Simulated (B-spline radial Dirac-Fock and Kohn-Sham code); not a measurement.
## Auger decay of the 2p1/2 hole in Rf⁷⁺

System: the Rf⁷⁺ ion, [Rn] 5f11 (tabulated as the ground configuration, which this calculation does not bear out).

Level of theory: independent-particle rates on relativistic LDA orbitals of the hole state (multipoles up to L = 3, Coulomb Auger matrix elements, transition energies from Dirac-Fock); a B-spline atomic structure program. Kinetic energies are configuration averages from the vacuum level; the two-hole energies are estimated from single-hole states.

| transition | kinetic energy (eV) | width (meV) | share (%) |
| --- | --- | --- | --- |
| L2-L3M3 | 807.1 | 195 | 3.4 |
| L2-L3M4 | 1483.5 | 1230 | 21.4 |
| L2-L3M5 | 1812.1 | 258 | 4.5 |
| L2-L3N2 | 4854.0 | 283 | 4.9 |
| L2-L3N4 | 5673.4 | 263 | 4.6 |
| L2-M1M2 | 13821.7 | 183 | 3.2 |
| L2-M2M2 | 14255.1 | 179 | 3.1 |
| L2-M2M3 | 15978.9 | 381 | 6.6 |
| L2-M2M5 | 16983.0 | 206 | 3.6 |
| L2-M4M5 | 19383.7 | 431 | 7.5 |

Coster-Kronig rates are the weakest part of this model and often come out 1.5 to 2.5 times too large. The listed channels hold 63 % of the non-radiative rate. Summed by principal shells, of 5.74 eV in all: LMM 33.0 %, LLM 29.3 %, LMN 15.4 %, LLN 12.2 %, LMO 3.7 %, LLO 2.9 %.
